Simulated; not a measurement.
Results of a calculation; reference values are marked as such.
Sr, 38 electrons, occupied as [Kr] 5s2.

Code: a radial shooting solver on a logarithmic mesh with Libxc functionals. Model: scalar-relativistic Kohn-Sham, PBE, spin-polarised, spherical densities, finite nucleus; Fermi nuclear charge, rms radius 4.224 fm.

Energy parts (hartree):
part                       energy
total                 -3179.46127
kinetic                3260.41762
electron-nucleus      -7657.02958
Hartree                1322.06995
exchange-correlation   -104.91926

Orbitals (lengths in bohr, moments of r in powers of bohr; <r^-3> diverges for s and p1/2; r(90%) holds 90 % of the orbital's charge):
[
 {"orbital": "1s", "occ.": "2", "eigenvalue (hartree)": "-585.6759", "r(90%)": "0.0701", "<r>": "0.03916", "<r^-3>": "-"},
 {"orbital": "2s", "occ.": "2", "eigenvalue (hartree)": "-79.30467", "r(90%)": "0.267", "<r>": "0.1725", "<r^-3>": "-"},
 {"orbital": "2p", "occ.": "6", "eigenvalue (hartree)": "-70.46662", "r(90%)": "0.245", "<r>": "0.1504", "<r^-3>": "1803"},
 {"orbital": "3s", "occ.": "2", "eigenvalue (hartree)": "-12.26595", "r(90%)": "0.730", "<r>": "0.4921", "<r^-3>": "-"},
 {"orbital": "3p", "occ.": "6", "eigenvalue (hartree)": "-9.41349", "r(90%)": "0.757", "<r>": "0.4985", "<r^-3>": "278.9"},
 {"orbital": "3d", "occ.": "10", "eigenvalue (hartree)": "-4.70449", "r(90%)": "0.808", "<r>": "0.4983", "<r^-3>": "35.24"},
 {"orbital": "4s", "occ.": "2", "eigenvalue (hartree)": "-1.50304", "r(90%)": "1.99", "<r>": "1.357", "<r^-3>": "-"},
 {"orbital": "4p", "occ.": "6", "eigenvalue (hartree)": "-0.83871", "r(90%)": "2.35", "<r>": "1.567", "<r^-3>": "30.94"},
 {"orbital": "4d", "occ.": "0", "eigenvalue (hartree)": "-0.04709", "r(90%)": "6.14", "<r>": "3.536", "<r^-3>": "0.9290"},
 {"orbital": "5s", "occ.": "2", "eigenvalue (hartree)": "-0.12959", "r(90%)": "6.43", "<r>": "4.333", "<r^-3>": "-"},
 {"orbital": "5p", "occ.": "0", "eigenvalue (hartree)": "-0.04720", "r(90%)": "8.96", "<r>": "5.921", "<r^-3>": "1.662"}
]

The highest occupied level is 5s at -3.526 eV. The density falls to 0.001 e/bohr^3 at r = 5.26 bohr. For comparison, the ionisation energy in NIST's Atomic Spectra Database is 5.695 eV (measured). In exact Kohn-Sham theory the highest level is minus the ionisation energy, but local and semilocal functionals leave it too shallow, through self-interaction and a potential that decays too fast; potentials with the right tail come closer. Summed over all electrons, <r^2> = 69.56 bohr^2, which gives a Langevin (diamagnetic) susceptibility term of -55.1 x 10^-6 cm^3/mol. The electron density at the nucleus is 6.198e+04 e/bohr^3 (large components only).

Timing: the calculation behind this took 0.3 s of wall time on one thread (processor not recorded).
